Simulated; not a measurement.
Two members of one family (La(III)(chelate)3), computed with an electronic-structure code in the gas phase; def2 core potentials for La, no spin–orbit coupling. Names give formal oxidation states. A dash marks a value that wasn't run or was left out as unsound. The structures are stationary points that may keep the symmetry of their start. Remarks come from the PBE and PBE0 runs and from stability tests at other levels; not every state was tested. HOMO above LUMO (over both spins in singlets and doublets, within one spin in higher multiplets; at PBE or PBE0), or a gap under 0.15 eV within one spin, warns that the state may not be the lowest or that an electron is smeared out.

First: fac-La(sacac)3 (singlet, charge 0, PBE-D4/def2-SVP geometry).

```xyz
43

La    0.0415    0.1208    0.1153
S    -1.7046   -2.2523    0.1569
C    -2.1220   -2.7884    1.7285
C    -2.9083   -4.0833    1.7474
C    -1.8425   -2.1928    2.9726
C    -1.1591   -0.9838    3.2511
C    -1.0360   -0.5168    4.6831
O    -0.6303   -0.2264    2.3652
H    -3.2443   -4.3570    2.7668
H    -3.7901   -4.0076    1.0812
H    -2.2848   -4.9081    1.3443
H    -2.2303   -2.7247    3.8559
H    -1.4827   -1.2207    5.4094
H    -1.5275    0.4730    4.7880
H     0.0346   -0.3645    4.9308
S    -1.1790    0.1246   -2.5668
C    -2.0577    1.5474   -2.9368
C    -2.7925    1.4902   -4.2593
C    -2.1760    2.7361   -2.1916
C    -1.5844    3.0747   -0.9506
C    -1.8176    4.4516   -0.3714
O    -0.8399    2.2933   -0.2614
H    -3.2725    2.4546   -4.5171
H    -2.0982    1.2003   -5.0735
H    -3.5735    0.7026   -4.2227
H    -2.7930    3.5260   -2.6473
H    -2.4818    5.0775   -0.9949
H    -0.8413    4.9659   -0.2490
H    -2.2512    4.3545    0.6454
S     1.6035   -1.9006   -1.3499
C     3.2836   -1.5755   -1.4207
C     4.0620   -2.5458   -2.2830
C     4.0166   -0.5527   -0.7886
C     3.5595    0.4641    0.0845
C     4.5602    1.4241    0.6879
O     2.3376    0.6393    0.4232
H     5.1550   -2.3733   -2.2310
H     3.8427   -3.5903   -1.9833
H     3.7379   -2.4532   -3.3402
H     5.1015   -0.5560   -0.9771
H     5.5971    1.2377    0.3540
H     4.5153    1.3509    1.7947
H     4.2726    2.4646    0.4300
```

```json
{"level": "PBE-D4/def2-SVP", "HOMO (eV)": "-5.05", "LUMO (eV)": "-2.68", "gap (eV)": "2.37", "vertical IE (eV)": "–", "vertical triplet (eV)": "–"}
{"level": "PBE-D4/def2-TZVP", "HOMO (eV)": "-5.15", "LUMO (eV)": "-2.78", "gap (eV)": "2.37", "vertical IE (eV)": "6.87", "vertical triplet (eV)": "2.27"}
{"level": "r2SCAN-D4/def2-TZVP", "HOMO (eV)": "-5.32", "LUMO (eV)": "-2.67", "gap (eV)": "2.65", "vertical IE (eV)": "–", "vertical triplet (eV)": "2.30"}
{"level": "PBE0-D4/def2-SVP", "HOMO (eV)": "-5.97", "LUMO (eV)": "-1.95", "gap (eV)": "4.03", "vertical IE (eV)": "–", "vertical triplet (eV)": "–"}
{"level": "PBE0-D4/def2-TZVP", "HOMO (eV)": "-6.04", "LUMO (eV)": "-2.01", "gap (eV)": "4.03", "vertical IE (eV)": "7.20", "vertical triplet (eV)": "2.35"}
```

Metal–donor distances: 3 × S 2.94 to 2.95 Å, 3 × O 2.37 Å. Remarks: gap within one spin near zero at PBE or PBE0 (triplet).

Second: La(3-CNacac)3 (singlet, charge 0, PBE-D4/def2-SVP geometry).

```xyz
46

La    0.001   -0.005    0.000
O    -1.188   -1.833    1.064
C    -2.317   -2.093    1.588
C    -2.541   -3.483    2.130
C    -3.381   -1.130    1.684
C    -4.605   -1.538    2.294
N    -5.616   -1.871    2.795
C    -3.280    0.221    1.201
C    -4.463    1.143    1.360
O    -2.234    0.684    0.643
H    -2.793   -3.446    3.210
H    -3.407   -3.963    1.630
H    -1.633   -4.093    1.978
H    -4.743    1.241    2.429
H    -4.221    2.136    0.942
H    -5.355    0.726    0.848
O     1.200   -1.527   -1.458
C     1.384   -1.757   -2.696
C     2.292   -2.901   -3.076
C     0.768   -0.982   -3.740
C     1.049   -1.334   -5.094
N     1.279   -1.622   -6.212
C    -0.113    0.127   -3.495
C    -0.701    0.865   -4.674
O    -0.426    0.523   -2.328
H     1.746   -3.644   -3.693
H     3.133   -2.541   -3.702
H     2.682   -3.385   -2.163
H    -1.286    0.174   -5.315
H    -1.350    1.683   -4.314
H     0.103    1.275   -5.318
O     1.766   -0.081    1.661
C     2.570    0.691    2.273
C     3.517    0.077    3.274
C     2.613    2.112    2.056
C     3.558    2.880    2.801
N     4.336    3.514    3.416
C     1.757    2.804    1.131
C     1.897    4.299    0.985
O     0.882    2.215    0.419
H     4.571    0.288    2.995
H     3.371    0.526    4.278
H     3.353   -1.014    3.322
H     2.927    4.568    0.676
H     1.171    4.670    0.239
H     1.728    4.803    1.958
```

Estimate how these quantities change from the first to the second (second minus first).


| level | Δ HOMO (eV) | Δ LUMO (eV) | Δ gap (eV) | Δ vertical IE (eV) | Δ vertical triplet (eV) |
| --- | --- | --- | --- | --- | --- |
| PBE-D4/def2-SVP | -1.02 | -0.28 | 0.74 | – | – |
| PBE-D4/def2-TZVP | -1.06 | -0.32 | 0.74 | 0.96 | 0.79 |
| r2SCAN-D4/def2-TZVP | -1.09 | -0.28 | 0.81 | – | 0.76 |
| PBE0-D4/def2-SVP | -1.18 | -0.14 | 1.04 | – | – |
| PBE0-D4/def2-TZVP | -1.20 | -0.18 | 1.02 | 1.15 | 0.86 |

Metal–donor distances: 6 × O 2.43 Å. Remarks: gap within one spin near zero at PBE or PBE0 (+1 doublet), gap within one spin near zero at PBE or PBE0 (triplet).

Wall time of the runs with 43 to 46 atoms in the input: PBE-D4/def2-SVP single point (2 runs), 4.5 to 4.7 s each; PBE0-D4/def2-SVP single point (2 runs), 5 to 6 s each; PBE-D4/def2-TZVP single point (6 runs), 8 to 25 s each; PBE0-D4/def2-TZVP single point (8 runs), 5.5 to 58 s each; r2SCAN-D4/def2-TZVP single point (4 runs), 9.1 to 22 s each; PBE-D4/def2-SVP relaxation (2 runs), 95 s to 2.9 min each. They ran on one NVIDIA H100 GPU, with 2 threads of AMD EPYC 7R13. Launch command: `dft run in.yaml --threads 2 --pin off --events-out ev --progress --plain --max-ram 32768MiB --backend cuda --devices 0, --max-vram 18GiB`. Each time covers all that its run computed. The hosts and some GPUs were shared, and the program was a development build.
